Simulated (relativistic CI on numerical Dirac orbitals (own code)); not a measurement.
# Og⁹¹⁺: computed level list

These numbers are calculated, not measured: Dirac-Coulomb-Breit CI, separate exchange-only KLI orbitals for each configuration, model QED, unscaled Slater integrals (own radial code, finite nucleus).

Configurations in the expansion (outside the closed core [Ne]): 3s2 3p6 3d9, 3s2 3p5 3d10, 3s 3p6 3d10, 3s2 3p6 3d8 4s, 3s2 3p6 3d8 4p, 3s2 3p6 3d8 4d, 3s2 3p6 3d7 4s2, 3s2 3p5 3d9 4s, 3s2 3p4 3d10 4s, 3s2 3p6 3d8 4f, 3s2 3p6 3d7 4s 4p, 3s2 3p4 3d10 4p, 3s2 3p5 3d9 4p, 3s2 3p6 3d7 4s 4d, 3s2 3p4 3d10 4d, 3s2 3p6 3d7 4p2. Levels of other configurations are missing.

```tsv
No.	Configuration	Term	J	E (eV)	%	Next component (%)	Landé g	jj configuration (%)
41	3s2 3p5 3d9 4s	2P°	1/2	5675.45	79	11 4P°	0.785	3p3/2^3 3d5/2^5 4s (99)
42	3s2 3p5 3d9 4s	2P°	3/2	5676.45	65	25 4P°	1.375	3p3/2^3 3d5/2^5 4s (99)
43	3s2 3p6 3d8 4p	4G°	5/2	5737.55	47	38 2F°	0.743	3d3/2^2 3d5/2^6 4p1/2 (100)
44	3s2 3p6 3d8 4p	2D°	3/2	5748.82	43	30 4F°	0.796	3d3/2^2 3d5/2^6 4p1/2 (100)
45	3s2 3p6 3d8 4p	2P°	1/2	5789.15	55	32 4D°	0.637	3d3/2^2 3d5/2^6 4p1/2 (100)
46	3s2 3p5 3d9 4p	4D	7/2	5812.19	54	25 4F	1.281	3p3/2^3 3d5/2^5 4p1/2 (100)
47	3s2 3p5 3d9 4p	2G	9/2	5815.17	44	31 4G	1.151	3p3/2^3 3d5/2^5 4p1/2 (100)
48	3s2 3p5 3d9 4p	2P	3/2	5832.48	31	27 2D	1.274	3p3/2^3 3d5/2^5 4p1/2 (100)
49	3s2 3p5 3d9 4p	2F	5/2	5833.00	39	30 2D	1.064	3p3/2^3 3d5/2^5 4p1/2 (100)
50	3s2 3p5 3d9 4p	4P	5/2	5857.92	34	27 2D	1.296	3p3/2^3 3d5/2^5 4p1/2 (99)
51	3s2 3p5 3d9 4p	2F	7/2	5862.77	39	24 4F	1.131	3p3/2^3 3d5/2^5 4p1/2 (99)
52	3s2 3p5 3d9 4p	2D	3/2	5883.48	55	18 2P	0.936	3p3/2^3 3d5/2^5 4p1/2 (99)
53	3s2 3p5 3d9 4p	2P	1/2	5884.07	43	27 2S	1.234	3p3/2^3 3d5/2^5 4p1/2 (99)
54	3s2 3p6 3d8 4p	4G°	11/2	5896.27	82	18 2H°	1.211	3d5/2^4 4p3/2 (100)
55	3s2 3p6 3d8 4p	4F°	9/2	5903.87	56	38 2G°	1.197	3d5/2^4 4p3/2 (100)
56	3s2 3p6 3d8 4p	2F°	7/2	5906.53	52	32 4D°	1.179	3d5/2^4 4p3/2 (99)
57	3s2 3p6 3d8 4p	2D°	5/2	5907.91	57	22 2F°	1.112	3d5/2^4 4p3/2 (99)
58	3s2 3p6 3d8 4p	2D°	5/2	5918.70	55	25 4P°	1.219	3d5/2^4 4p3/2 (99)
59	3s2 3p6 3d8 4p	2F°	7/2	5921.54	47	43 4D°	1.220	3d5/2^4 4p3/2 (100)
60	3s2 3p6 3d8 4p	2P°	1/2	5925.46	60	24 2S°	1.006	3d5/2^4 4p3/2 (99)
61	3s2 3p6 3d8 4p	2P°	3/2	5926.85	51	27 2D°	1.195	3d5/2^4 4p3/2 (99)
62	3s2 3p6 3d8 4p	2P°	3/2	5962.76	58	14 2D°	1.315	3d5/2^4 4p3/2 (100)
63	3s2 3p6 3d8 4d	2H	11/2	6189.53	46	28 4H	1.064	3d5/2^4 4d3/2 (100)
64	3s2 3p6 3d8 4d	4P	5/2	6191.36	38	27 4D	1.320	3d5/2^4 4d3/2 (99)
65	3s2 3p6 3d8 4d	4F	7/2	6194.51	30	27 4D	1.171	3d5/2^4 4d3/2 (99)
66	3s2 3p6 3d8 4d	2G	9/2	6196.44	32	30 4G	1.106	3d5/2^4 4d3/2 (100)
67	3s2 3p6 3d8 4d	2F	5/2	6209.56	41	20 2D	1.045	3d5/2^4 4d3/2 (100)
68	3s2 3p6 3d8 4d	2D	3/2	6210.37	43	22 4D	1.068	3d5/2^4 4d3/2 (99)
69	3s2 3p6 3d8 4d	2G	7/2	6213.16	41	29 2F	1.014	3d5/2^4 4d3/2 (100)
70	3s2 3p6 3d8 4d	4P	1/2	6218.51	36	34 2P	1.534	3d5/2^4 4d3/2 (99)
71	3s2 3p5 3d9 4s	4D°	5/2	6237.20	42	28 2D°	1.225	3p3/2^3 3d3/2^3 3d5/2^6 4s (99)
72	3s2 3p5 3d9 4s	4D°	3/2	6239.81	38	32 2D°	0.946	3p3/2^3 3d3/2^3 3d5/2^6 4s (99)
73	3s2 3p5 3d9 4s	4P°	1/2	6252.34	77	19 4D°	2.065	3p3/2^3 3d3/2^3 3d5/2^6 4s (99)
74	3s2 3p5 3d9 4s	2F°	7/2	6252.61	55	40 4F°	1.159	3p3/2^3 3d3/2^3 3d5/2^6 4s (99)
75	3s2 3p6 3d8 4d	2D	3/2	6253.75	62	21 4F	0.794	3d5/2^4 4d3/2 (100)
76	3s2 3p5 3d9 4s	4P°	3/2	6256.66	36	34 2D°	1.236	3p3/2^3 3d3/2^3 3d5/2^6 4s (99)
77	3s2 3p5 3d9 4s	2F°	5/2	6257.54	68	25 4F°	0.886	3p3/2^3 3d3/2^3 3d5/2^6 4s (99)
78	3s2 3p5 3d9 4s	2P°	1/2	6261.39	71	22 4D°	0.604	3p3/2^3 3d3/2^3 3d5/2^6 4s (99)
79	3s2 3p6 3d8 4d	4H	13/2	6421.53	82	18 2I	1.176	3d5/2^4 4d5/2 (100)
80	3s2 3p6 3d8 4d	2P	3/2	6423.72	53	26 2D	1.159	3d5/2^4 4d5/2 (100)
81	3s2 3p6 3d8 4d	2F	7/2	6424.62	53	31 4D	1.170	3d5/2^4 4d5/2 (100)
82	3s2 3p6 3d8 4d	4G	11/2	6427.69	64	33 2H	1.176	3d5/2^4 4d5/2 (100)
83	3s2 3p6 3d8 4d	2G	9/2	6433.35	46	46 4F	1.174	3d5/2^4 4d5/2 (100)
84	3s2 3p6 3d8 4d	2D	5/2	6438.70	52	20 2F	1.171	3d5/2^4 4d5/2 (100)
85	3s2 3p6 3d8 4d	2F	7/2	6444.15	54	29 4D	1.175	3d5/2^4 4d5/2 (100)
```

Energies count from the lowest computed level; ° marks odd parity. Filled j subshells are mostly left out of the jj labels.

The mean weight of the leading LS term, summed over parents, in these 45 levels is 51 %, and that of the leading jj configuration (from the same eigenvectors) 100 %, so jj coupling describes them better and the LS labels are nominal.

At this charge energies of transitions that change n are usually good to better than 1 %, and those within a shell (Δn = 0) to a few per cent.

LS names give the leading component of a level, which can be under half, so a name can repeat, a term be missing and a line seem to break the LS rules.

The run behind this took 0.89 s (wall time) on one thread (processor not recorded).
